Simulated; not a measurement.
The numbers below are computed, except where a source is named.
Species: F IV. Configuration: [He] 2s1.75 2p2.25 (fractional occupations, a model configuration). Code: a radial shooting solver on a logarithmic mesh with Libxc functionals. Model: non-relativistic Kohn-Sham, MS2 meta-GGA, spin-polarised, spherical densities, point nucleus; open shells are filled with parallel spins first; meta-GGA in the generalised Kohn-Sham scheme.

Normalised radial functions P(r) = r R(r), r in bohr:

```
   r/bohr * 2s up, o 2p down (the largest magnitude, 1.12, reaches the edge; | marks zero, & curves that meet)
 0.007543                             o *
 0.009213                             o  *
  0.01125                             o  *
  0.01374                             o   *
  0.01679                             o    *
   0.0205                             o     *
  0.02525                             o      *
  0.03083                             |o      *
  0.03766                             |o       *
    0.046                             |o        *
  0.05618                             | o        *
  0.06862                             | o         *
  0.08382                             |  o        *
   0.1032                             |   o       *
    0.126                             |     o    *
    0.154                             |       o*
    0.188                             |     *   o
   0.2297                             |*           o
   0.2805                         *   |               o
   0.3426                  *          |                  o
   0.4218           *                 |                     o
   0.5152      *                      |                       o
   0.6293  *                          |                        o
   0.7686  *                          |                       o
   0.9388     *                       |                     o
    1.147          *                  |                 o
    1.401                *            |            o
    1.724                      *      |        o
    2.106                          *  |    o
    2.572                            *| o
    3.142                             *o
```

2s up: eigenvalue -95.823 eV, 1 radial node at r = 0.242 bohr, <r> = 0.866 bohr, 90 % of the charge inside 1.34 bohr. 2p down (empty): eigenvalue -67.332 eV, 0 radial nodes, <r> = 0.858 bohr, 90 % of the charge inside 1.42 bohr.

Run time: the run behind this took 0.07 s on one thread (processor not recorded).
